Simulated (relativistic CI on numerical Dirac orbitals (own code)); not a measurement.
**Electric-dipole lines of Cn73+**

Calculated at this level of theory: Dirac-Coulomb-Breit CI, KLI orbitals optimised for each configuration, a model potential for QED, unscaled Slater integrals (own radial code, finite nucleus).

CI space (outside the closed core [Ar] 3d10): 4s2 4p6 4d3, 4s2 4p6 4d2 4f, 4s2 4p5 4d4, 4s 4p6 4d4, 4s 4p6 4d3 4f, 4s2 4p6 4d 4f 5s, 4s2 4p6 4d2 5s, 4s2 4p6 4d2 5p, 4s2 4p5 4d3 5s, 4s2 4p6 4d2 5d, 4s2 4p6 4d 4f2, 4s2 4p6 4f3, 4s 4p6 4d 4f3, 4s2 4p6 4f2 5s, 4s2 4p6 4f2 5p, 4s2 4p6 4d 5s2, 4s2 4p6 4f 5s2, 4s 4p6 4d 4f 5s2, 4s2 4p6 5s2 5p. Double excitations out of closed p, d and f shells are left out; levels of such configurations are missing from the list, as are those of other unlisted configurations, and high levels can miss mixing partners. These lack a partner that the ground configuration has and come out too high: 4s2 4p5 4d3 5s, 4s2 4p6 4d2 5d.

| λ vac (nm) | Lower | Upper | A (s⁻¹) | log gf | S velocity/length |
| --- | --- | --- | --- | --- | --- |
| 2.1729 | 4s2 4p6 4d3 2D_3/2 [1] | 4s2 4p6 4d2 4f 4G°_5/2 [41] | 1.12e+13 | 0.68 | 0.79 |
| 2.1740 | 4s2 4p6 4d3 4F_5/2 [2] | 4s2 4p6 4d2 4f 2G°_7/2 [113] | 2.47e+12 | 0.15 | 0.80 |
| 2.1774 | 4s2 4p6 4d3 4F_5/2 [2] | 4s2 4p6 4d2 4f 4G°_5/2 [111] | 7.53e+12 | 0.51 | 0.79 |
| 2.1792 | 4s2 4p6 4d3 4P_3/2 [3] | 4s2 4p6 4d2 4f 4D°_3/2 [115] | 7.49e+12 | 0.33 | 0.80 |
| 2.1917 | 4s2 4p6 4d3 4P_3/2 [3] | 4s2 4p6 4d2 4f 4G°_5/2 [111] | 4.66e+12 | 0.30 | 0.78 |
| 2.1924 | 4s2 4p6 4d3 2D_3/2 [1] | 4s2 4p6 4d2 4f 2D°_3/2 [40] | 1.11e+13 | 0.50 | 0.81 |
| 2.1948 | 4s2 4p6 4d3 2H_9/2 [4] | 4s2 4p6 4d2 4f 2H°_9/2 [114] | 5.37e+12 | 0.59 | 0.77 |
| 2.1967 | 4s2 4p6 4d3 2G_7/2 [6] | 4s2 4p6 4d2 4f 2H°_9/2 [114] | 7.01e+12 | 0.71 | 0.79 |
| 2.2050 | 4s2 4p6 4d3 2G_7/2 [6] | 4s2 4p6 4d2 4f 2G°_7/2 [113] | 3.49e+12 | 0.31 | 0.79 |
| 2.2155 | 4s2 4p6 4d3 4F_7/2 [8] | 4s2 4p6 4d2 4f 2F°_7/2 [186] | 4.31e+12 | 0.40 | 0.79 |
| 2.2193 | 4s2 4p6 4d3 2D_5/2 [7] | 4s2 4p6 4d2 4f 2P°_3/2 [127] | 8.71e+12 | 0.41 | 0.83 |
| 2.2222 | 4s2 4p6 4d3 2H_9/2 [4] | 4s2 4p6 4d2 4f 2I°_11/2 [108] | 8.85e+12 | 0.90 | 0.79 |
| 2.2236 | 4s2 4p6 4d3 2D_5/2 [7] | 4s2 4p6 4d2 4f 2F°_5/2 [124] | 6.12e+12 | 0.44 | 0.78 |
| 2.2308 | 4s2 4p6 4d3 4F_7/2 [8] | 4s2 4p6 4d2 4f 4G°_9/2 [185] | 3.59e+12 | 0.43 | 0.79 |
| 2.2477 | 4s2 4p6 4d3 4F_9/2 [10] | 4s2 4p6 4d2 4f 4G°_9/2 [185] | 5.02e+12 | 0.58 | 0.78 |
| 2.2528 | 4s2 4p6 4d3 4F_9/2 [10] | 4s2 4p6 4d2 4f 2H°_11/2 [184] | 3.92e+12 | 0.55 | 0.79 |
| 2.2537 | 4s2 4p6 4d3 2D_5/2 [7] | 4s2 4p6 4d2 4f 2G°_7/2 [119] | 5.67e+12 | 0.54 | 0.81 |
| 2.2605 | 4s2 4p6 4d3 4F_5/2 [2] | 4s2 4p6 4d2 4f 4D°_3/2 [105] | 5.16e+12 | 0.20 | 0.78 |
| 2.2648 | 4s2 4p6 4d3 2D_3/2 [17] | 4s2 4p6 4d2 4f 2F°_5/2 [199] | 7.28e+12 | 0.53 | 0.80 |
| 2.2686 | 4s2 4p6 4d3 4F_5/2 [2] | 4s2 4p6 4d2 4f 2F°_7/2 [103] | 2.46e+12 | 0.18 | 0.79 |
| 2.2809 | 4s2 4p6 4d3 2F_7/2 [15] | 4s2 4p6 4d2 4f 2G°_9/2 [187] | 6.13e+12 | 0.68 | 0.80 |
| 2.2813 | 4s2 4p6 4d3 2H_11/2 [14] | 4s2 4p6 4d2 4f 2H°_11/2 [184] | 4.67e+12 | 0.64 | 0.78 |
| 2.2912 | 4s2 4p6 4d3 2G_7/2 [6] | 4s2 4p6 4d2 4f 2F°_5/2 [106] | 4.06e+12 | 0.28 | 0.77 |
| 2.2943 | 4s2 4p6 4d3 2H_9/2 [4] | 4s2 4p6 4d2 4f 2G°_9/2 [104] | 3.88e+12 | 0.49 | 0.78 |
| 2.2957 | 4s2 4p6 4d3 2H_11/2 [14] | 4s2 4p6 4d2 4f 2I°_13/2 [183] | 5.48e+12 | 0.78 | 0.79 |
| 2.3003 | 4s2 4p6 4d3 2H_9/2 [4] | 4s2 4p6 4d2 4f 2F°_7/2 [103] | 2.67e+12 | 0.23 | 0.79 |
| 2.3835 | 4s2 4p6 4d3 2H_11/2 [14] | 4s2 4p5 4d4 2G°_9/2 [179] | 5.71e+12 | 0.69 | 0.74 |
| 2.3935 | 4s2 4p6 4d3 4F_9/2 [10] | 4s2 4p5 4d4 4D°_7/2 [176] | 4.76e+12 | 0.51 | 0.73 |
| 2.4244 | 4s2 4p6 4d3 2H_9/2 [4] | 4s2 4p5 4d4 2F°_7/2 [94] | 2.21e+12 | 0.19 | 0.69 |
| 2.4783 | 4s2 4p6 4d3 2H_11/2 [14] | 4s2 4p5 4d4 2H°_11/2 [170] | 2.71e+12 | 0.48 | 0.73 |

Terms are leading LS components. Brackets give the number of a level in order of energy, since labels repeat. The list gives strong lines, with weight on those to low levels, among the lowest 200 of 2172 levels, so that lines to higher ones, which can be the strongest, are missing. Levels whose partners in the same complex of configurations lie outside the list can be far off, and so can their lines. Rates are taken at the computed energies, electric ones in the length gauge. A velocity-to-length ratio far from 1 marks an uncertain rate.

At this charge energies of transitions that change n are usually good to better than 1 %, and those within a shell (Δn = 0) to a few per cent.

LS names give the leading component of a level, which can be under half, so a name can repeat, a term be missing and a line seem to break the LS rules.

Time and hardware: the run behind this needed 1.4 s of wall time on one thread of Arm Neoverse V2. The host was shared with other jobs.
